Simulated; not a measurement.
The thorium ion Th82+, 8 electrons, occupied as [He] 2s2 2p4 (the NIST ground configuration).

All-electron calculation, scalar-relativistic Kohn-Sham, SCAN, spin-polarised, spherical densities, finite nucleus; open shells are filled with parallel spins first (spin-orbit coupling, left out, can overturn this in heavy ions); meta-GGA in the generalised Kohn-Sham scheme; Fermi nuclear charge, rms radius 5.7848 fm. Program: a radial shooting solver on a logarithmic mesh with Libxc functionals.

Energy parts (eV):
| part | energy |
|---|---|
| total | -417484.93 |
| kinetic | 520270.89 |
| electron-nucleus | -953075.60 |
| Hartree | 19322.09 |
| exchange-correlation | -4002.31 |

Orbitals (lengths in bohr, moments of r in powers of bohr; <r^-3> diverges for s and p1/2; r(max) is where P^2 peaks):
| orbital | occ. | eigenvalue (eV) | <r^-3> | r(max) | <1/r> |
|---|---|---|---|---|---|
| 1s up | 1 | -119422.6 | - | 0.008445 | 118.0 |
| 1s down | 1 | -119365.9 | - | 0.008443 | 118.1 |
| 2s up | 1 | -29005.80 | - | 0.04931 | 28.48 |
| 2s down | 1 | -28917.54 | - | 0.04935 | 28.43 |
| 2p up | 3 | -25759.78 | 45890 | 0.04163 | 24.07 |
| 2p down | 1 | -25656.39 | 45770 | 0.04169 | 24.03 |

The highest occupied level is 2p down at -25656 eV. The spin density at the nucleus is -456 e/bohr^3 (1s -1869, 2s 1413). Summed over all electrons, <r^2> = 0.02238 bohr^2, which gives a Langevin (diamagnetic) susceptibility term of -0.0177 x 10^-6 cm^3/mol. The electron density at the nucleus is 5.542e+06 e/bohr^3 (large components only). The density falls to 0.001 e/bohr^3 at r = 0.25 bohr. Spin moment in Bohr magnetons: 2.

Run time: the run behind this took 0.13 s of wall time on one thread (processor not recorded).
